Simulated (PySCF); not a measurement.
**²⁹Si chemical shifts**

- PBE0/pcSseg-1 with gauge-including orbitals
- GFN2-xTB structure
- program: PySCF 2.14.0 with density-fitted response routines
- one computed conformer, non-relativistic, no solvent model, equivalent nuclei averaged

Shieldings were converted by a linear fit to measured shifts: ²⁹Si: δ = 279.94 − 0.822σ (rms 8.9 ppm, 72 shifts, 25.8 ppm with the 6 outliers that the fit left out vs TMS, solution or neat liquid). Occasional misses reach two or three times the rms, and more in compound classes unlike the fitted ones.

Question: Give the ²⁹Si shifts of `N#C[SiH2][SiH2]CCCN`, `[SiH3]c1ccc(Cl)cn1`, `F[SiH2]N([SiH3])[SiH]1C=CC=C1`, `F[C@@](Cl)(C[SiH3])[SiH2]C(Cl)Cl`, `N#CCC1=C[SiH2][C@@H]1Cl`.

Answer: 
```
                                                         compound                                             environment  δ (ppm)
          [N:1]#[C:2][SiH2:3][SiH2:4][CH2:5][CH2:6][CH2:7][NH2:8]                       Si4: silicon bonded to C, Si, 2 H    -68.4
          [N:1]#[C:2][SiH2:3][SiH2:4][CH2:5][CH2:6][CH2:7][NH2:8]                       Si3: silicon bonded to C, Si, 2 H    -92.8
                                               [SiH3]c1ccc(Cl)cn1                                silicon bonded to C, 3 H    -67.2
  [F:1][SiH2:2][N:3]([SiH3:4])[SiH:5]1[CH:6]=[CH:7][CH:8]=[CH:9]1                        Si2: silicon bonded to F, N, 2 H    -16.7
  [F:1][SiH2:2][N:3]([SiH3:4])[SiH:5]1[CH:6]=[CH:7][CH:8]=[CH:9]1  Si5: silicon bonded to 2 C, N, H, in a 5-membered ring    -17.2
  [F:1][SiH2:2][N:3]([SiH3:4])[SiH:5]1[CH:6]=[CH:7][CH:8]=[CH:9]1                           Si4: silicon bonded to N, 3 H    -52.6
[F:1][C@@:2]([Cl:3])([CH2:4][SiH3:5])[SiH2:6][CH:7]([Cl:8])[Cl:9]                         Si6: silicon bonded to 2 C, 2 H    -31.6
[F:1][C@@:2]([Cl:3])([CH2:4][SiH3:5])[SiH2:6][CH:7]([Cl:8])[Cl:9]                           Si5: silicon bonded to C, 3 H    -75.4
                                          N#CCC1=C[SiH2][C@@H]1Cl        silicon bonded to 2 C, 2 H, in a 4-membered ring    -33.3
```

Timing: 5 timed runs behind this (PBE0/pcSseg-1 NMR shielding; inputs of 14 to 20 atoms) took 31 s to 1.7 min of wall time each (median 92 s), on one thread of various Arm Neoverse and Intel Xeon processors. The hosts were shared with other jobs.
